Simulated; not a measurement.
Reactions of AlBH$_{7}$NSi (`[BH2][Al]([NH2])[SiH3]`).

Program: an electronic-structure code. Geometries: PBE0-D4/def2-TZVP. ΔE: electronic, gas phase. CCSD(T)/CBS adds triple-zeta CCSD(T) − MP2 to the extrapolated MP2 energy (def2 sets, frozen cores). This one scheme is used for every species, atoms too. For atomizations the MP2-based limit and the directly extrapolated one differ by several kJ/mol either way, and by 10 to 25 for some Ge, Se and Sn compounds, so smaller differences from it don't rank the levels. Functionals use def2-TZVPP. B3LYP here is the variant with VWN-RPA as its local correlation; programs differ in this. Open shells (•) are unrestricted, without spin–orbit coupling. Spin–orbit coupling would lower the free atoms: a little for Al, B, Si. Each species was taken in one conformer, which may not be the lowest.

```json
{"reaction": "`[BH2][Al]([NH2])[SiH3]` + H₂O → `[NH2][Al]([OH])[SiH3]` + BH₃", "CCSD(T)/CBS(def2) (kcal/mol)": "-38.6"}
{"reaction": "`[BH2][Al]([NH2])[SiH3]` + `C[SiH3]` → `[NH2][Al]([SiH3])[CH2][SiH3]` + BH₃", "CCSD(T)/CBS(def2) (kcal/mol)": "-9.8"}
{"reaction": "`[BH2][Al]([NH2])[SiH3]` + `O[SiH2]O[SiH2]F` → `[NH2][Al]([SiH3])[SiH2]O` + `BO[SiH2]F`", "CCSD(T)/CBS(def2) (kcal/mol)": "-6.5"}
{"reaction": "`[BH2][Al]([NH2])[SiH3]` + `O[Si](F)(Cl)O[SiH3]` → `[BH2][Al]([SiH3])[O][SiH3]` + `N[Si](O)(F)Cl`", "CCSD(T)/CBS(def2) (kcal/mol)": "-1.5"}
{"reaction": "`[BH2][Al]([NH2])[SiH3]` + `C[S][AlH][F]` → `[BH2][AlH][S]C` + `[NH2][Al]([F])[SiH3]`", "CCSD(T)/CBS(def2) (kcal/mol)": "-1.5"}
{"reaction": "`[BH2][Al]([NH2])[SiH3]` → Al• + B• + 7 H• + N• + Si•", "CCSD(T)/CBS(def2) (kcal/mol)": "?"}
{"reaction": "`[BH2][Al]([NH2])[SiH3]` + `[CH3][AlH][AlH][F]` → `[BH2][AlH][AlH][CH3]` + `[NH2][Al]([F])[SiH3]`", "CCSD(T)/CBS(def2) (kcal/mol)": "?"}
{"reaction": "`[BH2][Al]([NH2])[SiH3]` + `N[SiH2][SiH3]` → `BN[SiH2][SiH3]` + `[NH2][AlH][SiH3]`", "CCSD(T)/CBS(def2) (kcal/mol)": "-41.2"}
```

Problem. Fill in the missing values. (Best estimate.)

Solution. The program gave: `[BH2][Al]([NH2])[SiH3]` → Al• + B• + 7 H• + N• + Si•: +796.2 kcal/mol; `[BH2][Al]([NH2])[SiH3]` + `[CH3][AlH][AlH][F]` → `[BH2][AlH][AlH][CH3]` + `[NH2][Al]([F])[SiH3]`: -1.4 kcal/mol.

Largest T1 diagnostic: 0.018, for Al•.

Wall times of runs on species here (3 to 15 atoms): PBE0-D4/def2-TZVPP single point (20 runs), 0.2 to 7.5 s each on 2 to 4 threads, plus one NVIDIA H100 GPU for 2 of the runs; PBE0-D4/def2-TZVP relaxation (20 runs), 0.8 s to 5.3 min each on 2 to 4 threads, plus one NVIDIA H100 GPU for 2 of the runs; CCSD(T)/def2-TZVPP single point (20 runs), 0.3 s to 12 min each on 2 to 4 threads, plus one NVIDIA H100 GPU for 4 of the runs; PBE0-D4/def2-TZVP vibrational analysis (16 runs), 0.8 s to 4 min each on 2 to 4 threads. They ran on various AMD EPYC, Arm Neoverse and Intel Xeon processors (where recorded). Some hosts and some GPUs were shared with other jobs. The program was a development build.
